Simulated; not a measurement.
The numbers below are computed, except where a source is named.
Ionisation ladder of nobelium, from No to No21+. Each ion is in the ground configuration listed by NIST, and IE = E(next ion) - E(this ion). Level of theory: scalar-relativistic Kohn-Sham, LDA (Slater exchange, VWN5 correlation), spin-polarised, spherical densities, finite nucleus; open shells are filled with parallel spins first (spin-orbit coupling, left out, can overturn this in heavy ions); Fermi nuclear charge, rms radius 5.9 fm (estimated from 0.836 A^(1/3) + 0.57 fm) (a radial shooting solver on a logarithmic mesh with Libxc functionals).

| species | configuration | E (hartree) | IE, Delta-SCF (eV) | -e(HOMO) (eV) | HOMO | <r> HOMO (bohr) | IE, NIST (eV) | kind | error (eV) |
|---|---|---|---|---|---|---|---|---|---|
| No | [Rn] 5f14 7s2 | -36524.3053 | 6.950 | 4.330 | 7s | 3.72 | 6.626 | exp. | +0.323 |
| No+ | [Rn] 5f14 7s1 | -36524.0499 | 13.353 | 10.393 | 7s up | 3.36 | 12.93 | theory | +0.423 |
| No2+ | [Rn] 5f14 | -36523.5592 | 28.871 | 21.229 | 5f | 1.05 | 25.8 | semi-emp. | +3.071 |
| No3+ | [Rn] 5f13 | -36522.4982 | 45.104 | 36.691 | 5f down | 1.01 | 41.5 | semi-emp. | +3.604 |
| No4+ | [Rn] 5f12 | -36520.8407 | 62.684 | 53.638 | 5f down | 0.976 | 60 | theory | +2.684 |
| No5+ | [Rn] 5f11 | -36518.5371 | 81.416 | 71.822 | 5f down | 0.949 | 74 | theory | +7.416 |
| No6+ | [Rn] 5f10 | -36515.5451 | 101.17 | 91.087 | 5f down | 0.926 | 97 | theory | +4.2 |
| No7+ | [Rn] 5f9 | -36511.8272 | 121.84 | 111.32 | 5f down | 0.904 | 119 | theory | +2.8 |
| No8+ | [Rn] 5f8 | -36507.3496 | 143.36 | 132.44 | 5f down | 0.885 | 140 | theory | +3.4 |
| No9+ | [Rn] 5f7 | -36502.0810 | 171.14 | 154.68 | 6p down | 1.30 | 170 | theory | +1.1 |
| No10+ | [Rn] 5f6 | -36495.7918 | 194.62 | 174.07 | 6p down | 1.27 | 187 | theory | +7.6 |
| No11+ | [Rn] 5f5 | -36488.6396 | 218.82 | 194.01 | 6p down | 1.25 | 216 | theory | +2.8 |
| No12+ | [Rn] 5f4 | -36480.5982 | 173.75 | 214.48 | 6p down | 1.22 | 246 | theory | -72.2 |
| No13+ | [Hg] 5f7 6p2 | -36474.2130 | 238.05 | 229.25 | 6p up | 1.22 | 267 | theory | -28.9 |
| No14+ | [Hg] 5f7 6p1 | -36465.4647 | 256.14 | 247.29 | 6p up | 1.21 | 285 | theory | -28.9 |
| No15+ | [Hg] 5f7 | -36456.0518 | 293.70 | 280.72 | 5f up | 0.819 | 312 | theory | -18.3 |
| No16+ | [Hg] 5f6 | -36445.2584 | 320.18 | 306.89 | 5f up | 0.806 | 341 | theory | -20.8 |
| No17+ | [Hg] 5f5 | -36433.4921 | 347.27 | 333.69 | 5f up | 0.793 | 367 | theory | -19.7 |
| No18+ | [Hg] 5f4 | -36420.7303 | 374.94 | 361.08 | 5f up | 0.781 | 394 | theory | -19.1 |
| No19+ | [Hg] 5f3 | -36406.9513 | 403.19 | 389.06 | 5f up | 0.770 | 422 | theory | -18.8 |
| No20+ | [Hg] 5f2 | -36392.1342 | 431.99 | 417.60 | 5f up | 0.759 | 448 | theory | -16.0 |
| No21+ | [Hg] 5f1 | -36376.2588 | 461.32 | 446.67 | 5f up | 0.748 | 475 | theory | -13.7 |

Reference values: NIST Atomic Spectra Database (exp. = measured, semi-emp. = semi-empirical, theory = theoretical value adopted there). The ionisation energy per charge of the ion left behind rises most, in proportion, at No2+ ([Rn] 5f14), from 6.676 to 9.624 eV. Against the entries that are not theoretical the mean signed error is +8.5 % and the largest +11.9 %. Open shells are spherical and high-spin; term and fine-structure splittings are not resolved. Spin-orbit splitting is averaged out at the scalar-relativistic level. Where the value falls from one ion to the next, the NIST configurations are not the lowest of this model.

Run times: 23 timed runs behind this took 0.3 to 0.37 s of wall time each (median 0.31 s), on one thread (processor not recorded).
